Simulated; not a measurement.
**Molecular dynamics of ClGe3H7**

Input:

```yaml
crystal:
  periodic: [false, false, false]
  atoms:
    - { symbol: Ge, position_ang: [-0.641491, -0.356314, 0.544013] }
    - { symbol: H, position_ang: [0.461468, -0.589784, 1.652543] }
    - { symbol: Ge, position_ang: [2.005567, 0.270211, 0.229317] }
    - { symbol: H, position_ang: [2.842948, -0.935532, 0.738368] }
    - { symbol: H, position_ang: [2.264707, 0.45085, -1.293253] }
    - { symbol: H, position_ang: [2.444122, 1.550698, 1.003051] }
    - { symbol: Ge, position_ang: [-0.726882, 1.865283, -0.544388] }
    - { symbol: H, position_ang: [-2.196927, 1.999199, -1.025232] }
    - { symbol: H, position_ang: [-0.455635, 2.910586, 0.569252] }
    - { symbol: H, position_ang: [0.222678, 2.07388, -1.751784] }
    - { symbol: Cl, position_ang: [-0.306254, -1.949475, -0.979787] }
basis:
  gaussian: { orbitals: def2-SVP }
hamiltonian:
  xc: pbe
md:
  timestep: 0.5
  n_steps: 200
  ensemble: nve
  temperature: 100.0
  initial_velocities: maxwell_boltzmann
  seed: 4010
```

Run as:

```bash
$ dft run input.yaml --threads 4 --pin off --max-ram 5120MiB --backend cpu --events-out ev --progress --plain --runs-dir out
```

It starts at the highest image of a converged band, a first-order saddle point between two minima.

Output, in part (one step line in 7, the closing report, with atoms numbered from 0):

```
md step     0: t =     0.00 fs  T =   100.0 K  F+E_penalty+E_count = -182134.71420592 eV  E_kin = 0.116334 eV  conserved = -182134.59787192 eV  (26 SCF iters)
md step     7: t =     3.50 fs  T =    58.0 K  F+E_penalty+E_count = -182134.66498365 eV  E_kin = 0.067474 eV  conserved = -182134.59750938 eV  (23 SCF iters)
md step    14: t =     7.00 fs  T =    63.8 K  F+E_penalty+E_count = -182134.67191883 eV  E_kin = 0.074207 eV  conserved = -182134.59771158 eV  (27 SCF iters)
md step    21: t =    10.50 fs  T =    46.6 K  F+E_penalty+E_count = -182134.65181896 eV  E_kin = 0.054203 eV  conserved = -182134.59761554 eV  (27 SCF iters)
md step    28: t =    14.00 fs  T =    55.3 K  F+E_penalty+E_count = -182134.66189848 eV  E_kin = 0.064292 eV  conserved = -182134.59760605 eV  (27 SCF iters)
md step    35: t =    17.50 fs  T =    89.4 K  F+E_penalty+E_count = -182134.70175474 eV  E_kin = 0.104007 eV  conserved = -182134.59774752 eV  (27 SCF iters)
md step    42: t =    21.00 fs  T =    83.4 K  F+E_penalty+E_count = -182134.69455527 eV  E_kin = 0.097060 eV  conserved = -182134.59749564 eV  (27 SCF iters)
md step    49: t =    24.50 fs  T =   133.0 K  F+E_penalty+E_count = -182134.75260607 eV  E_kin = 0.154781 eV  conserved = -182134.59782486 eV  (27 SCF iters)
md step    56: t =    28.00 fs  T =   129.0 K  F+E_penalty+E_count = -182134.74746339 eV  E_kin = 0.150050 eV  conserved = -182134.59741380 eV  (27 SCF iters)
md step    63: t =    31.50 fs  T =   224.5 K  F+E_penalty+E_count = -182134.85888178 eV  E_kin = 0.261151 eV  conserved = -182134.59773094 eV  (26 SCF iters)
md step    70: t =    35.00 fs  T =   325.9 K  F+E_penalty+E_count = -182134.97670137 eV  E_kin = 0.379161 eV  conserved = -182134.59754019 eV  (26 SCF iters)
md step    77: t =    38.50 fs  T =   481.5 K  F+E_penalty+E_count = -182135.15780477 eV  E_kin = 0.560136 eV  conserved = -182134.59766923 eV  (25 SCF iters)
md step    84: t =    42.00 fs  T =   632.2 K  F+E_penalty+E_count = -182135.33341328 eV  E_kin = 0.735496 eV  conserved = -182134.59791679 eV  (27 SCF iters)
md step    91: t =    45.50 fs  T =   702.9 K  F+E_penalty+E_count = -182135.41544298 eV  E_kin = 0.817741 eV  conserved = -182134.59770172 eV  (25 SCF iters)
md step    98: t =    49.00 fs  T =   770.3 K  F+E_penalty+E_count = -182135.49408699 eV  E_kin = 0.896065 eV  conserved = -182134.59802202 eV  (25 SCF iters)
md step   105: t =    52.50 fs  T =   718.2 K  F+E_penalty+E_count = -182135.43326946 eV  E_kin = 0.835553 eV  conserved = -182134.59771650 eV  (25 SCF iters)
md step   112: t =    56.00 fs  T =   649.7 K  F+E_penalty+E_count = -182135.35375283 eV  E_kin = 0.755866 eV  conserved = -182134.59788731 eV  (25 SCF iters)
md step   119: t =    59.50 fs  T =   516.1 K  F+E_penalty+E_count = -182135.19799035 eV  E_kin = 0.600425 eV  conserved = -182134.59756545 eV  (25 SCF iters)
md step   126: t =    63.00 fs  T =   465.3 K  F+E_penalty+E_count = -182135.13900444 eV  E_kin = 0.541341 eV  conserved = -182134.59766297 eV  (25 SCF iters)
md step   133: t =    66.50 fs  T =   488.2 K  F+E_penalty+E_count = -182135.16560237 eV  E_kin = 0.568000 eV  conserved = -182134.59760235 eV  (25 SCF iters)
md step   140: t =    70.00 fs  T =   602.3 K  F+E_penalty+E_count = -182135.29816883 eV  E_kin = 0.700637 eV  conserved = -182134.59753156 eV  (25 SCF iters)
md step   147: t =    73.50 fs  T =   817.4 K  F+E_penalty+E_count = -182135.54886259 eV  E_kin = 0.950859 eV  conserved = -182134.59800350 eV  (24 SCF iters)
md step   154: t =    77.00 fs  T =   938.3 K  F+E_penalty+E_count = -182135.68927580 eV  E_kin = 1.091550 eV  conserved = -182134.59772552 eV  (24 SCF iters)
md step   161: t =    80.50 fs  T =  1029.8 K  F+E_penalty+E_count = -182135.79616882 eV  E_kin = 1.198000 eV  conserved = -182134.59816844 eV  (24 SCF iters)
md step   168: t =    84.00 fs  T =   939.6 K  F+E_penalty+E_count = -182135.69097627 eV  E_kin = 1.093129 eV  conserved = -182134.59784714 eV  (25 SCF iters)
md step   175: t =    87.50 fs  T =   784.4 K  F+E_penalty+E_count = -182135.51029473 eV  E_kin = 0.912481 eV  conserved = -182134.59781378 eV  (25 SCF iters)
md step   182: t =    91.00 fs  T =   607.8 K  F+E_penalty+E_count = -182135.30469101 eV  E_kin = 0.707076 eV  conserved = -182134.59761480 eV  (25 SCF iters)
md step   189: t =    94.50 fs  T =   537.7 K  F+E_penalty+E_count = -182135.22301621 eV  E_kin = 0.625558 eV  conserved = -182134.59745787 eV  (25 SCF iters)
md step   196: t =    98.00 fs  T =   639.7 K  F+E_penalty+E_count = -182135.34187163 eV  E_kin = 0.744131 eV  conserved = -182134.59774110 eV  (28 SCF iters)
md step   200: t =   100.00 fs  T =   712.3 K  F+E_penalty+E_count = -182135.42624067 eV  E_kin = 0.828637 eV  conserved = -182134.59760357 eV  (28 SCF iters)
Total energy: -182135.42628440 eV, -6693.3534601256 hartree
Atom 0 at    -0.238156    -0.228026     0.345652 Å, force    -0.283975    -0.091429    -0.184827 eV/Å
Atom 1 at    -0.253871    -0.693199     1.839884 Å, force    -0.758526     0.152794    -0.089109 eV/Å
Atom 2 at     2.041126     0.095691     0.392809 Å, force     2.977598    -0.019037     0.605133 eV/Å
Atom 3 at     2.810251    -0.837514     1.460630 Å, force    -0.486377     0.299970    -0.483977 eV/Å
Atom 4 at     2.981267     0.055230    -0.846347 Å, force    -0.277177    -0.139027    -0.211709 eV/Å
Atom 5 at     2.382307     1.526987     0.932386 Å, force    -0.258416     0.054277     0.072984 eV/Å
Atom 6 at    -1.024426     1.945907    -0.563655 Å, force    -0.538418    -0.476329     0.732280 eV/Å
Atom 7 at    -2.475912     1.533483    -0.957161 Å, force     0.075055     0.473230    -0.199528 eV/Å
Atom 8 at    -1.036599     2.814292     0.765907 Å, force     0.028157    -0.075756    -0.651578 eV/Å
Atom 9 at    -0.137353     2.505508    -1.735297 Å, force    -0.239091    -0.231245     0.405674 eV/Å
Atom 10 at    -0.558510    -2.004153    -0.913430 Å, force    -0.238831     0.052553     0.004658 eV/Å
Dipole moment:    -0.283386     0.464570     0.016443 e Å
```

The run went to its last step. The conserved energy stayed within 0.05 meV per atom of its start (net change 0.024 meV per atom), so the integration is sound. The kinetic energy rose, since the run started high on the potential surface and went downhill. A run of 0.1 ps of so small a system gives no equilibrium averages. The orbitals stay closed-shell, which can raise the energy where a bond breaks towards radicals; this wasn't checked here.

Between its relaxed ends the band would form H2–Ge3 and break Ge1–H2, Ge1–Ge3. These pairs go: H2–Ge3 2.27 → 2.83 Å, Ge1–H2 1.58 → 1.57 Å, Ge1–Ge3 2.74 → 2.30 Å. In the last frame they stand as before the step (other bonds may differ from the relaxed reactants and products). It ends as one piece, ClGe3H7. Pairs count as bonded within 1.25 times the sum of covalent radii (0.12 Å more for H–H).

Last frame:

```xyz
11
Properties=species:S:1:pos:R:3
Ge -0.238 -0.228 0.346
H -0.254 -0.693 1.840
Ge 2.041 0.096 0.393
H 2.810 -0.838 1.461
H 2.981 0.055 -0.846
H 2.382 1.527 0.932
Ge -1.024 1.946 -0.564
H -2.476 1.534 -0.957
H -1.037 2.814 0.766
H -0.137 2.506 -1.735
Cl -0.558 -2.004 -0.913
```

Time of the run: 5.8 min on 4 threads of Arm Neoverse V2, with other jobs on the host, peak memory 0.26 GiB.
